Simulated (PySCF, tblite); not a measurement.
Isomers of C6H14SSi, one GFN2-xTB conformer each. Single-point energies are computed at PBE0/pcSseg-1 (PySCF, gas phase, no added dispersion term), electronic only.

```
              SMILES  GFN2-xTB relative energy (kJ/mol)
    C/C=C/CCSC[SiH3]                               85.3
      CCCS[SiH]1CCC1                                0.1
    C/C=C/C[SiH2]SCC                                0.0
CCS[C@@H]1C[Si@H]1CC                              170.6
```

Conformers: `[CH3:1]/[CH:2]=[CH:3]/[CH2:4][CH2:5][S:6][CH2:7][SiH3:8]` with C2–C3–C4–C5 -117°, C3–C4–C5–S6 -177°, C4–C5–S6–C7 -73°, C5–S6–C7–Si8 -173°; `[CH3:1][CH2:2][CH2:3][S:4][SiH:5]1[CH2:6][CH2:7][CH2:8]1` with C1–C2–C3–S4 61°, C2–C3–S4–Si5 66°, C3–S4–Si5–C6 52°, S4–Si5–C6–C7 126°, Si5–C6–C7–C8 -15°, C6–C7–C8–Si5 15°, S4–Si5–C8–C7 -127°; `[CH3:1]/[CH:2]=[CH:3]/[CH2:4][SiH2:5][S:6][CH2:7][CH3:8]` with C2–C3–C4–Si5 -108°, C3–C4–Si5–S6 173°, C4–Si5–S6–C7 -169°, Si5–S6–C7–C8 -76°; `[CH3:1][CH2:2][S:3][C@@H:4]1[CH2:5][Si@H:6]1[CH2:7][CH3:8]` with C1–C2–S3–C4 -70°, C2–S3–C4–C5 -69°, C5–Si6–C7–C8 -97°.

Problem. What does PBE0/pcSseg-1 give for the same structures?

Solution. 
| SMILES | PBE0/pcSseg-1 E (Eh) | PBE0/pcSseg-1 (kJ/mol) | GFN2-xTB (kJ/mol) | point group |
| --- | --- | --- | --- | --- |
| CCCS[SiH]1CCC1 | -924.15138 | 0.0 | 0.1 | C1 |
| C/C=C/C[SiH2]SCC | -924.14566 | 15.0 | 0.0 | C1 |
| CCS[C@@H]1C[Si@H]1CC | -924.10658 | 117.6 | 170.6 | C1 |
| C/C=C/CCSC[SiH3] | -924.10632 | 118.3 | 85.3 | C1 |

GFN2-xTB puts C/C=C/C[SiH2]SCC lowest instead; measured from each level's own lowest isomer, the values differ by up to 53.0 kJ/mol (CCS[C@@H]1C[Si@H]1CC: 170.6 against 117.6). As drawn, the lowest has a four-membered ring, which the highest lacks; the highest has a C=C bond outside aromatic rings, which the lowest lacks. Neighbours about 10 kJ/mol apart or less (CCS[C@@H]1C[Si@H]1CC and C/C=C/CCSC[SiH3]) can change places with a better method, another conformer or zero-point energy.

Problem. Which frontier levels, dipoles and rotational constants go with these structures?

Solution. 
```
              SMILES  HOMO (eV, PBE0/pcSseg-1)  LUMO (eV)  dipole (D)       A, B, C (MHz)
      CCCS[SiH]1CCC1                     -6.68      -0.02        1.68  2961, 740.4, 693.4
    C/C=C/C[SiH2]SCC                     -6.65       0.20        1.45  4262, 455.7, 437.1
CCS[C@@H]1C[Si@H]1CC                     -6.06       0.47        2.08  4016, 559.2, 541.5
    C/C=C/CCSC[SiH3]                     -6.30       0.31        2.04  3782, 418.3, 389.3
```

Problem. What happens when harmonic zero-point energies from GFN2-xTB frequencies are added?

Solution. 
| SMILES | ZPE (kJ/mol) | electronic (kJ/mol) | with ZPE (kJ/mol) |
| --- | --- | --- | --- |
| CCCS[SiH]1CCC1 | 487.4 | 0.0 | 0.0 |
| C/C=C/C[SiH2]SCC | 472.9 | 15.0 | 0.5 |
| CCS[C@@H]1C[Si@H]1CC | 479.5 | 117.6 | 109.8 |
| C/C=C/CCSC[SiH3] | 463.5 | 118.3 | 94.4 |

The zero-point energies span 23.9 kJ/mol. The lowest isomer stays, but the order above it changes.

Wall-clock times with 22 atoms in the input: PBE0/pcSseg-1 NMR shielding in PySCF (4 runs), 51 s to 2.4 min each. They ran on one thread of various Arm Neoverse and Intel Xeon processors. The times give a sense of scale. The hosts were shared with other jobs.
